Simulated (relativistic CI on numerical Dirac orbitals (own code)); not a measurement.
# One change at a time: Mt LXXXI

Base calculation: Dirac-Coulomb-Breit CI, separate exchange-only KLI orbitals for each configuration, QED by a radiative potential, unscaled Slater integrals.

Configurations in the expansion (outside the closed core [Ar]): 3d10 4s, 3d10 4p, 3d10 4d, 3d10 4f, 3d10 5s, 3d10 5p, 3d10 5d, 3d10 5f, 3d9 4s2, 3d10 5g, 3d9 4p2, 3d8 4s 4p2, 3d10 6s, 3d9 4p 4d, 3d9 4s 4p, 3d10 6p, 3d8 4s 4d2, 3d9 4p 4f, 3d10 6d, 3d10 6f, 3d9 4d2, 3d8 4s 4f2, 3d9 4s 4d, 3d9 4d 4f, 3d10 7s, 3d9 4f2, 3d9 4s 4f, 3d10 8s, 3d8 4s2 4p, 3d8 4s2 4d, 3d9 4s 5s, 3d8 4s2 4f, 3d9 4s 5p, 3d8 4s 4p 4d, 3d9 4s 5d, 3d8 4s 4p 4f. Levels of other configurations are missing.

Variants: (1) P86 correlation estimate; (2) Breit term removed; (3) non-relativistic limit. Shifts of the energy above 3d10 4s 2S_1/2, in eV, for the lowest level and the first level of each name with at least 55 % of one term (blank where a level changes its place among those of its configuration and J or its character, or is not in the variant):

```csv
Level,Base,Δ(1),Δ(2),Δ(3)
3d10 4s 2S_1/2,0.00,0.00,0.00,0.00
3d10 4p 2P°_1/2,201.49,+0.07,-5.97,-52.15
3d10 4p 2P°_3/2,1036.47,+0.07,+1.88,-887.13
3d10 4d 2D_3/2,1310.82,+0.24,+3.28,-914.03
3d10 4d 2D_5/2,1465.02,+0.24,+5.60,-1068.23
3d10 4f 2F°_5/2,1743.99,-0.40,+6.84,-1067.04
3d10 4f 2F°_7/2,1793.34,-0.40,+8.47,-1116.39
3d10 5s 2S_1/2,3015.89,-0.08,+5.24,-568.87
3d10 5p 2P°_1/2,3113.49,-0.01,+2.52,-591.55
3d10 5p 2P°_3/2,3512.13,-0.01,+5.94,-990.19
3d10 5d 2D_3/2,3645.44,+0.07,+6.61,-1002.24
3d10 5d 2D_5/2,3721.79,+0.07,+7.83,-1078.59
3d9 4s2 2D_5/2,3754.29,+1.55,+3.13,+1163.34
3d10 5f 2F°_5/2,3847.46,-0.29,+8.50,-1077.15
3d10 5f 2F°_7/2,3874.58,-0.29,+9.19,-1104.28
3d10 5g 2G_7/2,3944.22,+0.58,+9.63,-1094.85
3d10 5g 2G_9/2,3956.88,+0.58,+9.81,-1107.51
3d9 4s2 2D_3/2,4171.52,+1.55,+9.48,+746.11
3d9 4s 4p 4F°_3/2,4347.45,+1.63,+3.69,+695.15
3d10 6s 2S_1/2,4527.09,+0.19,+7.39,-808.00
3d10 6p 2P°_1/2,4581.47,+0.20,+5.89,-819.45
3d9 4s 4p 4F°_9/2,4767.50,+1.63,+5.94,+275.10
```

At this charge energies of transitions that change n are usually good to better than 1 %, and those within a shell (Δn = 0) to a few per cent.

Ionisation energy from the two ground configurations alone: base 7546.61 eV; Breit term removed 7557.05 eV. The NIST ASD value (theoretical) is 7550 eV.

LS names give the leading component of a level, which can be under half, so a name can repeat, a term be missing and a line seem to break the LS rules.

Run times: 4 timed runs behind this needed 4.2 to 7.4 s of wall time each, on one thread (processor not recorded).
